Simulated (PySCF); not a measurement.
Distorted geometries of Ra(CN)2

Ra(CN)2 (singlet). PySCF 2.14.0, RKS BP86, Ra CRENBL with ECP78, C def2-SVP, N def2-SVP; non-relativistic Hamiltonian with scalar-relativistic core potentials where named; density fitting; no spin-orbit coupling. Relaxed geometry:

```xyz
5

Ra   -0.4242    1.1342    0.0000
C     0.0698   -0.1867    2.3402
N     0.2188   -0.5852    3.4436
C     0.0698   -0.1867   -2.3402
N     0.2188   -0.5852   -3.4436
```

Order these distorted geometries by energy above the relaxed one, lowest first.
A.
```xyz
5

Ra   -0.4627    1.1894   -0.0684
C     0.0612   -0.2221    2.3816
N     0.2611   -0.6009    3.4957
C    -0.0190   -0.2089   -2.3264
N     0.3126   -0.5671   -3.4825
```
B.
```xyz
5

Ra   -0.2833    1.2382   -0.0105
C    -0.1494   -0.1700    2.3278
N     0.2150   -0.6658    3.3436
C     0.2135   -0.2247   -2.2423
N     0.1573   -0.5873   -3.4186
```
C.
```xyz
5

Ra   -0.4839    1.0976    0.0692
C     0.1459   -0.2341    2.2760
N     0.2438   -0.7683    3.3299
C    -0.0246   -0.1199   -2.3123
N     0.2720   -0.3850   -3.3628
```

B (0.14 eV), C (0.24 eV), A (0.31 eV).

Which forces (eV/Å) act in the one that lies 0.14 eV up?


```
Ra  -0.01 -0.02  0.09
C    0.22 -0.19  0.42
N   -0.21  0.23 -0.44
C   -0.23 -1.34 -4.40
N    0.23  1.32  4.33
```
Forces carry noise of the integration grid, about 0.01 to 0.03 eV/Å.

No frequency check is given that shows the relaxed geometry to be a minimum, and it was reached by following one of several unstable modes of a saddle point.

Time and hardware: 5 timed runs behind this (inputs of 5 atoms) took 3.9 s to 1.8 min of wall time each (median 4.1 s), on 2 threads of Arm Neoverse N1. The hosts were shared with other jobs.
